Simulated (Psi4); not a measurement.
Nuclear repulsion and electron count by hand

System: CF, charge +1, singlet, at a GFN2-xTB geometry (a state made from the parent by changing its charge). Level: HF/6-311G** (Psi4). Sums are taken with unrounded values, so a last digit can differ.

Coordinates (Å):

```
atom        x        y         z
----  -------  -------  --------
C1    0.00000  0.00000  -0.68024
F2    0.00000  0.00000   0.45349
```

Q: Work out the nuclear repulsion energy and the numbers of alpha and beta electrons.

A: In atomic units each pair adds Z_i Z_j / r_ij, with r in bohr (1 bohr = 0.529177 Å).
| pair | r (Å) | r (bohr) | Z_i Z_j | term (Eh) |
|---|---|---|---|---|
| C1-F2 | 1.1337 | 2.1424 | 54 | 25.2049 |
The sum is 25.2049 Eh; Psi4 gives 25.2049 Eh. The atomic numbers add up to 15, so at charge +1 there are 14 electrons; multiplicity 1 means 0 unpaired, so 7 alpha and 7 beta.
